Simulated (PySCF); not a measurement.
Two species compared at the same levels of theory.

First species: C3H13NSi3.
SMILES: `C=C[Si@@H](C[SiH2][SiH3])N`

Second species: C6H12OP2.
SMILES: `C/C=C/[P@@](C)(=O)/C=C/P`

Levels: PBE0/pcSseg-1 for dipole moment, HOMO energy, LUMO energy and HOMO–LUMO gap; GFN2-xTB for rotational constant A and rotational constant C. Geometries: GFN2-xTB. All species are isolated and taken at one optimised geometry, non-relativistic unless stated. Electronic properties by PySCF.

The conformers computed, where there is a choice (atom-mapped SMILES and torsion angles):
- `[CH2:1]=[CH:2][Si@H:3]([NH2:4])[CH2:5][SiH2:6][SiH3:7]`: C1–C2–Si3–N4 -162°, C2–Si3–C5–Si6 177°, Si3–C5–Si6–Si7 61°, H–N4–Si3–C2 -168°, H–N4–Si3–C2 54°
- `[CH3:1]/[CH:2]=[CH:3]/[P@@:4]([CH3:5])(=[O:6])/[CH:7]=[CH:8]/[PH2:9]`: C2–C3–P4–C5 -127°, C3–P4–C7–C8 -128°, H–P9–C8–C7 -125°, H–P9–C8–C7 -31°

Task: Which has the higher HOMO energy?

Result: The second: -7.14 eV against -7.32 eV, a difference of 0.18 eV.

Task: Which of the two has the higher LUMO energy, and by how much?

Result: The first: -0.39 eV against -0.84 eV, a difference of 0.45 eV.

Task: Which of the two has the higher HOMO–LUMO gap, and by how much?

Result: The first: 6.93 eV against 6.30 eV, a difference of 0.63 eV.

Task: Which has the higher rotational constant C?

Result: The first: 0.605 GHz against 0.464 GHz, a difference of 0.141 GHz.

Task: Which has the higher dipole moment?

Result: The second: 3.82 D against 0.82 D, a difference of 3.00 D.

Task: Which has the higher rotational constant A?

Result: The first: 2.321 GHz against 1.779 GHz, a difference of 0.542 GHz.

On the first: The dipole equals about 2.7 × 10⁻³⁰ C·m (1 D = 3.33564 × 10⁻³⁰ C·m). A dipole of 0.82 D is allowed in C1, and pure rotational transitions are dipole-allowed.

On the second: The dipole matches unit charges of opposite sign 0.80 Å apart (1 e·Å = 4.8032 D).

Of two timed runs behind this (PBE0/pcSseg-1 NMR shielding; inputs of 20 to 21 atoms), the shorter took 48 s of wall time and the longer 2.1 min, on one thread of Intel Xeon at 2.5 GHz (where recorded). Some hosts were shared, so the times are rough.
